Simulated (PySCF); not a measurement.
# Spinor energies of At⁴⁵⁺ (astatine, charge +45)

Start: [Kr] 4d4; 4d3/2 filled at m_j = -3/2, -1/2, +1/2, +3/2. Calculated with PySCF 2.14 in an uncontracted even-tempered set (16 s from 6 bohr⁻², ratio 2.8; 14 p from 7.8 bohr⁻², ratio 2.8; 9 d from 7.8 bohr⁻², ratio 2.8; 3 f from 30 bohr⁻², ratio 3): generalised Hartree-Fock with the X2C-1e Hamiltonian and a Gaussian nucleus; one run each with spin-orbit coupling (SO) switched off, then screened by Boettger's factors.

| spinor shell | electrons | ε, spin-free (eV) | ε, screened SO (eV) | weight of nominal j (screened SO) | rms radius, screened SO (bohr) |
| --- | --- | --- | --- | --- | --- |
| 1s1/2 | 2 | -98463.9 | -98411.6 | 1.000 | 0.0172 |
| 2s1/2 | 2 | -19796.7 | -19777.8 | 1.000 | 0.0695 |
| 2p1/2 | 2 | -17190.7 | -19084.3 | 1.000 | 0.0586 |
| 3s1/2 | 2 | -6490.5 | -6482.7 | 1.000 | 0.175 |
| 3p1/2 | 2 | -5733.7 | -6173.4 | 1.000 | 0.167 |
| 3p3/2 | 4 | -5733.7 | -5559.5 | 1.000 | 0.184 |
| 3d3/2 | 4 | -4997.6 | -5075.2 | 1.000 | 0.160 |
| 3d5/2 | 6 | -4997.6 | -4937.9 | 1.000 | 0.164 |
| 4s1/2 | 2 | -2910.7 | -2907.4 | 1.000 | 0.366 |
| 4p1/2 | 2 | -2629.3 | -2781.7 | 1.000 | 0.363 |
| 4p3/2 | 4 | -2629.3 | -2566.9 | 1.000 | 0.393 |
| 4d3/2 | 4 | -2359.5 | -2376.2 | 1.000 | 0.373 |

Task: Where does 2p3/2 lie, and what is the 2p spin-orbit splitting (screened SO)?

Result: At -16472.0 eV, 2612.3 eV above 2p1/2.

| quantity | spin-free | screened SO |
| --- | --- | --- |
| E (hartree) | -21483.82174 | -21535.75369 |
| M_J | 0 | 0 |
| ⟨J²⟩ | 4.001 | 0.000 |
| ⟨L²⟩ | 6.001 | 2.554 |
| ⟨S²⟩ | 6.000 | 2.554 |

Breit and QED terms are absent; they matter most for the inner s and p1/2 levels.

Densities and radii are taken from the X2C orbitals without a picture-change correction, which distorts them close to the nucleus.

Without spin-orbit coupling the j labels of p, d and f shells carry no meaning; the spin-free column gives the mean over the occupied spinors of each nl shell, and its ⟨J²⟩ belongs to a mixture of degenerate components.

Run times: of two timed runs behind this, the shorter needed 7.6 s of wall time and the longer 19 s, on one thread of Arm Neoverse V1. The hosts were shared with other jobs, which can slow a run. Work shared with other runs, such as the integrals, isn't counted.
